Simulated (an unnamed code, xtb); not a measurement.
Final energies of H3O3Si (drawn as O[Si](O)O), multiplicity 2 in kcal/mol relative to the start "torsions set: O1-Si2-O3-H6 = 120 deg, O1-Si2-O4-H7 = -60 deg", each level at its own relaxed geometry (xtb for GFN2-xTB, else the unnamed code in def2-TZVP; the unnamed code runs unrestricted). Saddle points were followed down their imaginary modes. A star marks a level that ends at another structure (bonds, symmetry or shape) than PBE0. These are local relaxations, not a global search.

GFN2-xTB has no spin polarisation.

The structure taken as zero, at PBE0/def2-TZVP:

```xyz
7

O     -0.6725    -0.8961    -1.0640
Si    -0.2277    -0.1038     0.3024
O     -0.3401     1.5087     0.0209
O      1.3424    -0.4637     0.6149
H     -1.5675    -0.7530    -1.3779
H     -0.0896     2.0946     0.7379
H      1.5552    -1.3869     0.7655
```
Charge 0, spin multiplicity 2.

```
start                                                                                                                                                                 ends at PBE0 as  GFN2-xTB   PBE  PBE0
------------------------------------------------------------  -----------------------------------------------------------------------------------------------------------------------  --------  ----  ----
torsions set: O1-Si2-O3-H6 = 120 deg, O1-Si2-O4-H7 = -60 deg                                                                                                          same bonds (C3)       0.0   0.0   0.0
torsions set: O1-Si2-O3-H6 = 90 deg, O1-Si2-O4-H7 = 90 deg    same bonds (C1); against the zero: another conformation, H–O–Si–O torsions 10/39/73/106/161/170° against 61/62/178/179°      2.3*  0.0*   0.3
torsions set: O1-Si2-O3-H6 = 180 deg, O1-Si2-O4-H7 = 0 deg    same bonds (C1); against the zero: another conformation, H–O–Si–O torsions 10/39/73/107/161/170° against 61/62/178/179°       0.0  0.0*   0.3
```

* torsions set: O1-Si2-O3-H6 = 90 deg, O1-Si2-O4-H7 = 90 deg, GFN2-xTB: same bonds (Cs); against PBE0: another conformation, H–O–Si–O torsions 59/60/61/178/179° against 10/39/73/106/161/170°.
* torsions set: O1-Si2-O3-H6 = 90 deg, O1-Si2-O4-H7 = 90 deg, PBE: same bonds (C3); against PBE0: another conformation, H–O–Si–O torsions 63/64/179/180° against 10/39/73/106/161/170°.
* torsions set: O1-Si2-O3-H6 = 180 deg, O1-Si2-O4-H7 = 0 deg, PBE: same bonds (C3); against PBE0: another conformation, H–O–Si–O torsions 63/180° against 10/39/73/107/161/170°.
